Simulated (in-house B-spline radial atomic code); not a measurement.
Atomic self-consistent-field run: Db¹⁰⁺. Method: scalar-relativistic (X2C) BHandHLYP, spin-polarised, spherical fractional occupations, exact exchange averaged over the configuration, Fermi nucleus of rms radius 5.95995 fm. Calculated with a B-spline radial code for spherical atoms.

Command:
```bash
python run_scf.py task.json out
```
Settings (nuclear radius in fm, mass in u):
```
Z                105
configuration    [Rn] 5f9
hamiltonian      x2c
method           bhandhlyp
spin_polarised   True
nucleus          fermi
rms_radius       5.95995
atomic_mass      268.12567
speed_of_light   137.035999084
exact_exchange   averaged over the configuration
```

Output (hartree, bohr):
```
 radial grid: 66 intervals, B-splines of order 8, outer radius 17.9439 bohr

 iter        energy (Eh)    residual
    1      -39442.703201    2.44e+00
    2      -39477.602021    9.51e-01
    3      -39489.984298    2.66e-01
    4      -39490.774580    9.01e-02
    5      -39490.840789    2.75e-02
    6      -39490.850279    7.58e-03
    7      -39490.851485    3.25e-04
    8      -39490.851486    7.45e-05
    9      -39490.851486    3.09e-06
   10      -39490.851486    2.36e-07

 total energy                    -39490.85149
 kinetic                           52893.0512
 electron-nucleus                -105606.3325
 Hartree                           13842.1377
 exact exchange                     -304.7205
 exchange-correlation               -314.9874

 orbital      occ     eigenvalue          <r>       <r^2>       <1/r>       r_max
 1s up      1.000     -5933.9714    0.0100265 0.000150083     193.755    0.005074
 1s down    1.000     -5933.9716    0.0100265 0.000150083     193.755    0.005074
 2s up      1.000     -1179.3312    0.0451441  0.00249536     47.5934     0.03852
 2s down    1.000     -1179.3287    0.0451438  0.00249532     47.5937     0.03852
 2p up      3.000      -938.3746    0.0441089  0.00241169     29.8445     0.03363
 2p down    3.000      -938.3717    0.0441084  0.00241163     29.8447     0.03363
 3s up      1.000      -316.8740      0.11935   0.0164884     16.2577      0.1113
 3s down    1.000      -316.8125      0.11934   0.0164857     16.2598      0.1113
 3p up      3.000      -251.3654     0.126156   0.0186139     11.6666      0.1166
 3p down    3.000      -251.2942     0.126143   0.0186105      11.668      0.1166
 3d up      5.000      -200.7248     0.117223   0.0160617     10.2179     0.09672
 3d down    5.000      -200.6519     0.117202   0.0160562     10.2196     0.09671
 4s up      1.000       -92.6959     0.256844   0.0746755     6.75029      0.2469
 4s down    1.000       -92.6591     0.256872   0.0746856     6.74792      0.2469
 4p up      3.000       -71.1682     0.280888   0.0897975      5.2114      0.2687
 4p down    3.000       -71.1366      0.28086   0.0897661     5.21085      0.2687
 4d up      5.000       -51.9720     0.292181   0.0982149      4.5644       0.273
 4d down    5.000       -51.9341     0.292058   0.0981025     4.56495       0.273
 5s up      1.000       -27.5954     0.516337    0.298075     3.01043      0.4979
 5s down    1.000       -27.4042     0.514986    0.296555      3.0226      0.4971
 5p up      3.000       -20.4666     0.582657    0.380767     2.40666      0.5567
 5p down    3.000       -20.2189     0.581214    0.378976     2.41491      0.5556
 4f up      7.000       -33.9920     0.280141   0.0907425     4.19127      0.2315
 4f down    7.000       -33.9107     0.280329   0.0908447     4.18801      0.2318
 5d up      5.000       -13.6020     0.663225    0.497415     2.02054       0.618
 5d down    5.000       -13.2778     0.662502    0.496587     2.02379      0.6167
 6s up      1.000        -9.1383      1.03854     1.19759     1.36384      0.9907
 6s down    1.000        -8.9969      1.04595     1.21404     1.34753      0.9942
 6p up      3.000        -6.9443      1.21193     1.63145     1.09827       1.149
 6p down    3.000        -6.8489      1.22272     1.65921     1.08339       1.155
 5f up      7.000        -7.2721     0.798887    0.735534     1.61181      0.6976
 5f down    2.000        -7.0776     0.804064    0.746672     1.60489      0.6981
```

Run time, properties included: 1.1 s on 1 thread of Arm Neoverse N1 (shared host).

One-electron X2C: radii and densities carry no picture-change correction, so inner-shell <1/r> comes out high (for 1s by about 2 % at Z = 33, 5 % at 54, 10 % at 75, 30 % at 118) and <r> low.
